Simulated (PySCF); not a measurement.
Job file and geometry (Å, from GFN2-xTB) of an NMR shielding run on SMILES [AlH3-][n+]1cccc(Br)c1, C$_{5}$H$_{7}$AlBrN, GIAO PBE0/pcSseg-1 NMR shielding, non-relativistic, gas phase (PySCF); density fitting, a coarse starting grid and PySCF grid level 2 are the driver's defaults:

```
$ OMP_NUM_THREADS=1 python probes_run.py task.json out

{"job": {"kind": "nmr", "xc": "PBE0", "basis": "pcSseg-1"}, "charge": 0, "multiplicity": 1}
Al     2.581147     0.013538     0.155663
N      0.592237    -0.175095     0.009280
C     -0.124617    -1.271865    -0.168219
C     -1.508697    -1.236326    -0.246504
C     -2.151084    -0.014894    -0.131788
C     -1.374464     1.123866     0.056748
Br    -2.185798     2.821151     0.223944
C      0.002340     0.999657     0.120456
H      2.766947     1.006841    -1.054899
H      2.976372    -1.496291    -0.014389
H      2.604318     0.665680     1.590701
H      0.445913    -2.186204    -0.246721
H     -2.074239    -2.142573    -0.393753
H     -3.226622     0.060966    -0.185779
H      0.671833     1.839540     0.263349
```

Q: What does the program print?

A: 
```
coarse grid: 62008 points
cycle   1  E = -3065.0133512133  dE =  3.403e-02  |g| = 7.306e-01  |ddm| = 3.939e+00
cycle   2  E = -3065.0198058885  dE = -6.455e-03  |g| = 4.470e-01  |ddm| = 7.494e-01
cycle   3  E = -3065.0338252160  dE = -1.402e-02  |g| = 2.259e-01  |ddm| = 5.184e-01
cycle   4  E = -3065.0461486733  dE = -1.232e-02  |g| = 6.595e-02  |ddm| = 2.568e-01
cycle   5  E = -3065.0470150823  dE = -8.664e-04  |g| = 1.314e-02  |ddm| = 6.223e-02
cycle   6  E = -3065.0470566299  dE = -4.155e-05  |g| = 3.628e-03  |ddm| = 1.486e-02
cycle   7  E = -3065.0470592838  dE = -2.654e-06  |g| = 1.437e-03  |ddm| = 4.469e-03
final grid: 129600 points
cycle   8  E = -3065.0470723458  dE =  1.244e-06  |g| = 2.658e-03  |ddm| = 4.575e-03
cycle   9  E = -3065.0470674391  dE =  4.907e-06  |g| = 5.091e-03  |ddm| = 7.072e-03
cycle  10  E = -3065.0470741615  dE = -6.722e-06  |g| = 2.223e-04  |ddm| = 4.672e-03
cycle  11  E = -3065.0470741715  dE = -9.937e-09  |g| = 2.656e-05  |ddm| = 2.173e-04
cycle  12  E = -3065.0470741716  dE = -1.482e-10  |g| = 1.475e-05  |ddm| = 4.523e-05
converged SCF energy = -3065.0470741716

GIAO shielding tensors (ppm)
atom      isotropic    diamagn.    paramagn.     s11        s22        s33       span
  0 Al     413.930     795.041    -381.111    386.005    414.154    441.632     55.627
  1 N      -24.160     330.036    -354.196   -195.248   -143.135    265.904    461.152
  2 C       36.301     249.088    -212.787    -65.421     17.122    157.203    222.624
  3 C       55.708     258.269    -202.561    -51.481     44.654    173.951    225.432
  4 C       36.426     249.597    -213.170    -70.606     18.911    160.974    231.580
  5 C       43.133     256.671    -213.538    -48.521     46.739    131.181    179.702
  6 Br    2003.188    3120.147   -1116.959   1545.452   1598.240   2865.872   1320.420
  7 C       27.927     249.767    -221.840    -66.879     14.667    135.993    202.872
  8 H       27.076      29.461      -2.384     23.598     26.920     30.710      7.112
  9 H       27.315      29.713      -2.398     23.427     26.936     31.581      8.154
 10 H       27.081      29.463      -2.382     23.609     26.908     30.727      7.118
 11 H       22.837      30.610      -7.773     18.273     23.185     27.053      8.780
 12 H       24.062      29.805      -5.742     20.912     24.257     27.018      6.106
 13 H       23.436      29.862      -6.427     19.080     21.850     29.377     10.296
 14 H       22.274      30.359      -8.085     15.759     19.719     31.345     15.587
```

Relativistic effects, spin–orbit coupling among them, are left out; they matter for Br and for the light atoms bonded to it.

Size and cost of the density-fitted run: 202 basis functions, 40 s wall time on 1 thread of an Arm Neoverse V2, shared host; peak memory 0.88 GiB.
